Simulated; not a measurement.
Reactions of BH5O2Sn, SMILES `OB[O][SnH3]`.

Isolated molecules relaxed with PBE0-D4/def2-TZVP; ΔE leaves out vibrations. CCSD(T)/CBS adds triple-zeta CCSD(T) − MP2 to the extrapolated MP2 energy (def2 sets, frozen cores). This one scheme is used for every species. Double bonds are as drawn, so ΔE can hold a change between cis and trans. Elements past krypton have def2 core potentials. For Sn outer-core shells are correlated without core-valence functions, which leaves a few kJ/mol of doubt a bond. One conformer a species, not always the lowest. Close contacts that the SMILES don't draw, and that count in the energies: N···B 1.92 Å in `B/C=N\BO`.

Order these by ΔE at CCSD(T)/CBS, lowest first. (Estimate.)
A. `OB[O][SnH3]` + H₂ → `[SnH4]` + `OBO`
B. `OB[O][SnH3]` + `N=CS` → `N=C[S][SnH3]` + `OBO`
C. `OB[O][SnH3]` + `FC[SiH3]` → `OBC(F)[SiH3]` + `[OH][SnH3]`
D. `OB[O][SnH3]` + `OCF` → `FC[O][SnH3]` + `OBO`
E. `OB[O][SnH3]` + `B/C=N/C` → `B/C=N\BO` + `C[O][SnH3]`
F. `OB[O][SnH3]` + `[NH2][AlH2]` → `OB[NH][AlH2]` + `[OH][SnH3]`

B (-0.28 eV), D (+0.07 eV), A (+0.17 eV), F (+0.54 eV), E (+1.35 eV), C (+1.50 eV).

Largest T1 diagnostic: 0.016, for `B/C=N\BO`.

Wall times of runs on species here (2 to 11 atoms): PBE0-D4/def2-TZVP relaxation (16 runs), 0.15 to 53 s each; PBE0-D4/def2-TZVP vibrational analysis (11 runs), 0.15 s to 2.8 min each. They ran on 2 to 4 threads of various AMD EPYC, Arm Neoverse and Intel Xeon processors (where recorded). Some hosts were shared with other jobs. The program was a development build.
